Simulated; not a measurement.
All-electron atom: At IV in [Hg] 6p2.

Calculated with a radial shooting solver on a logarithmic mesh with Libxc functionals: scalar-relativistic Kohn-Sham, PBE, spin-polarised, spherical densities, point nucleus; open shells are filled with parallel spins first (spin-orbit coupling, left out, can overturn this in heavy ions).

Energy parts (eV):
part                       energy
total                  -622212.06
kinetic                 711367.10
electron-nucleus      -1557141.06
Hartree                 234724.74
exchange-correlation    -11162.84

Orbitals (lengths in bohr, moments of r in powers of bohr; <r^-3> diverges for s and p1/2):
| orbital | occ. | eigenvalue (eV) | <r^4> | <r^2> | <r^-3> | <r> |
|---|---|---|---|---|---|---|
| 1s up | 1 | -95975.52 | 2.946e-07 | 0.0003248 | - | 0.01528 |
| 1s down | 1 | -95975.47 | 2.946e-07 | 0.0003248 | - | 0.01528 |
| 2s up | 1 | -17424.02 | 0.00004188 | 0.004905 | - | 0.06427 |
| 2s down | 1 | -17424.00 | 0.00004188 | 0.004905 | - | 0.06427 |
| 2p up | 3 | -14817.99 | 0.00003570 | 0.004237 | 34190 | 0.05883 |
| 2p down | 3 | -14817.95 | 0.00003570 | 0.004237 | 34190 | 0.05883 |
| 3s up | 1 | -4274.249 | 0.001493 | 0.03148 | - | 0.1659 |
| 3s down | 1 | -4274.220 | 0.001493 | 0.03148 | - | 0.1659 |
| 3p up | 3 | -3535.193 | 0.001698 | 0.03294 | 8043 | 0.1685 |
| 3p down | 3 | -3535.160 | 0.001698 | 0.03294 | 8043 | 0.1685 |
| 3d up | 5 | -2817.413 | 0.001304 | 0.02731 | 952.5 | 0.1528 |
| 3d down | 5 | -2817.383 | 0.001304 | 0.02731 | 952.5 | 0.1528 |
| 4s up | 1 | -1029.959 | 0.03179 | 0.1488 | - | 0.3632 |
| 4s down | 1 | -1029.910 | 0.03179 | 0.1488 | - | 0.3632 |
| 4p up | 3 | -788.0144 | 0.04308 | 0.1713 | 2019 | 0.3884 |
| 4p down | 3 | -787.9621 | 0.04307 | 0.1713 | 2019 | 0.3884 |
| 4d up | 5 | -519.0799 | 0.05653 | 0.1903 | 213.6 | 0.4064 |
| 4d down | 5 | -519.0210 | 0.05652 | 0.1903 | 213.7 | 0.4063 |
| 4f up | 7 | -224.8778 | 0.08081 | 0.2071 | 45.00 | 0.4177 |
| 4f down | 7 | -224.8117 | 0.08076 | 0.2070 | 45.01 | 0.4176 |
| 5s up | 1 | -216.7935 | 0.6876 | 0.6952 | - | 0.7883 |
| 5s down | 1 | -216.6493 | 0.6868 | 0.6951 | - | 0.7882 |
| 5p up | 3 | -147.0518 | 1.184 | 0.9001 | 409.8 | 0.8946 |
| 5p down | 3 | -146.9014 | 1.176 | 0.8983 | 410.0 | 0.8939 |
| 5d up | 5 | -69.7221 | 3.249 | 1.428 | 31.10 | 1.117 |
| 5d down | 5 | -69.3664 | 3.138 | 1.408 | 31.43 | 1.110 |
| 6s up | 1 | -47.9777 | 20.95 | 3.825 | - | 1.852 |
| 6s down | 1 | -46.3917 | 20.62 | 3.783 | - | 1.840 |
| 6p up | 2 | -33.0891 | 46.44 | 5.661 | 57.55 | 2.251 |
| 6p down | 0 | -31.2894 | 47.53 | 5.705 | 57.97 | 2.258 |

The highest occupied level is 6p up at -33.089 eV. Spin moment in Bohr magnetons: 2. For comparison, the ionisation energy in NIST's Atomic Spectra Database is 39.650 eV (semi-empirical). In exact Kohn-Sham theory the highest level is minus the ionisation energy, but local and semilocal functionals leave it too shallow, through self-interaction and a potential that decays too fast; potentials with the right tail come closer. The density falls to 0.001 e/bohr^3 at r = 3.75 bohr. Summed over all electrons, <r^2> = 46.59 bohr^2, which gives a Langevin (diamagnetic) susceptibility term of -36.9 x 10^-6 cm^3/mol.

Run time: the run behind this took 0.32 s (wall time) on one thread (processor not recorded).
